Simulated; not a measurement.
Species: Ca IV. Configuration: [Ne] 3s2 3p5.

Calculated with a radial shooting solver on a logarithmic mesh with Libxc functionals: Dirac Kohn-Sham, PW91, spin-unpolarised, spherical densities, point nucleus; open shells are shared between the two j in proportion to 2j + 1.

Energy parts (hartree):
part                       energy
total                  -677.99845
kinetic                 683.38161
electron-nucleus      -1589.78068
Hartree                 263.67942
exchange-correlation    -35.27880

Orbitals (lengths in bohr, moments of r in powers of bohr; <r^-3> diverges for s and p1/2; r(90%) holds 90 % of the orbital's charge):
[
 {"orbital": "1s1/2", "occ.": "2", "eigenvalue (hartree)": "-146.5128", "r(90%)": "0.137", "<r^4>": "0.0001625", "<r^-3>": "-"},
 {"orbital": "2s1/2", "occ.": "2", "eigenvalue (hartree)": "-16.54214", "r(90%)": "0.567", "<r^4>": "0.04369", "<r^-3>": "-"},
 {"orbital": "2p1/2", "occ.": "2", "eigenvalue (hartree)": "-13.71613", "r(90%)": "0.538", "<r^4>": "0.03596", "<r^-3>": "-"},
 {"orbital": "2p3/2", "occ.": "4", "eigenvalue (hartree)": "-13.58016", "r(90%)": "0.541", "<r^4>": "0.03692", "<r^-3>": "184.8"},
 {"orbital": "3s1/2", "occ.": "2", "eigenvalue (hartree)": "-2.91793", "r(90%)": "1.67", "<r^4>": "3.325", "<r^-3>": "-"},
 {"orbital": "3p1/2", "occ.": "1.66667", "eigenvalue (hartree)": "-2.20632", "r(90%)": "1.83", "<r^4>": "4.759", "<r^-3>": "-"},
 {"orbital": "3p3/2", "occ.": "3.33333", "eigenvalue (hartree)": "-2.19060", "r(90%)": "1.84", "<r^4>": "4.858", "<r^-3>": "21.50"},
 {"orbital": "3d3/2", "occ.": "0", "eigenvalue (hartree)": "-1.14106", "r(90%)": "2.37", "<r^4>": "13.17", "<r^-3>": "1.626"},
 {"orbital": "3d5/2", "occ.": "0", "eigenvalue (hartree)": "-1.13981", "r(90%)": "2.38", "<r^4>": "13.23", "<r^-3>": "1.614"},
 {"orbital": "4s1/2", "occ.": "0", "eigenvalue (hartree)": "-0.88645", "r(90%)": "4.01", "<r^4>": "112.6", "<r^-3>": "-"}
]

The highest occupied level is 3p3/2 at -59.609 eV. The density falls to 0.001 e/bohr^3 at r = 2.82 bohr. For comparison, the ionisation energy in NIST's Atomic Spectra Database is 67.273 eV (semi-empirical). In exact Kohn-Sham theory the highest level is minus the ionisation energy, but local and semilocal functionals leave it too shallow, through self-interaction and a potential that decays too fast; potentials with the right tail come closer.

Beside tabulated values, note that spin-unpolarised runs miss the spin-polarisation part of the exchange energy of open shells.

The calculation behind this needed 0.08 s (wall time) on one thread (processor not recorded).
